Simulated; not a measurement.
Program: an electronic-structure code.

Input:

```yaml
crystal:
  periodic: [false, false, false]
  atoms:
    - { symbol: "N", position_ang: [-1.656212, 0.23079, 0.90341] }
    - { symbol: C, position_ang: [-0.586429, 0.923353, 0.868038] }
    - { symbol: Si, position_ang: [0.791415, 0.252243, -0.235875] }
    - { symbol: P, position_ang: [0.328435, -1.908427, -0.629791] }
    - { symbol: Cl, position_ang: [2.585603, 0.417601, 0.792736] }
    - { symbol: H, position_ang: [-2.366282, 0.661342, 1.505847] }
    - { symbol: H, position_ang: [-0.449651, 1.863609, 1.425794] }
    - { symbol: H, position_ang: [0.936152, 1.111749, -1.442746] }
    - { symbol: H, position_ang: [-0.764165, -1.597091, -1.484809] }
    - { symbol: H, position_ang: [1.264233, -2.006269, -1.699804] }
basis:
  gaussian: { orbitals: "6-31G*" }
hamiltonian:
  xc: pbe0
  dispersion: d4
neb:
  order_check: false
  images: 9
  f_tol: 0.2
  max_iterations: 8
  initial_path: idpp
  final_atoms:
    - { symbol: "N", position_ang: [-1.656212, 0.23079, 0.90341] }
    - { symbol: C, position_ang: [-0.586429, 0.923353, 0.868038] }
    - { symbol: Si, position_ang: [0.791415, 0.252243, -0.235875] }
    - { symbol: P, position_ang: [0.328435, -1.908427, -0.629791] }
    - { symbol: Cl, position_ang: [2.585603, 0.417601, 0.792736] }
    - { symbol: H, position_ang: [-2.366282, 0.661342, 1.505847] }
    - { symbol: H, position_ang: [-0.449651, 1.863609, 1.425794] }
    - { symbol: H, position_ang: [0.936152, 1.111749, -1.442746] }
    - { symbol: H, position_ang: [-0.764165, -1.597091, -1.484809] }
    - { symbol: H, position_ang: [1.264233, -2.006269, -1.699804] }
```

Command:

```bash
$ dft run input.yaml --threads 2 --pin off --max-ram 3072MiB --backend cpu --events-out ev --progress --plain --runs-dir out
```

Task: What happens when this is run?

Result: The input was rejected before any iteration.

```
Error: invalid value for `neb.final_atoms`: is identical to crystal.atoms — the two endpoints must differ for a path to exist
```

The PBE0-D4/6-31G* path search behind this (10 atoms in its input) lasted 0.03 s of wall time on 2 threads of Intel Xeon Platinum 8488C (Sapphire Rapids). The host was shared, so the time is rough. The program was a development build.
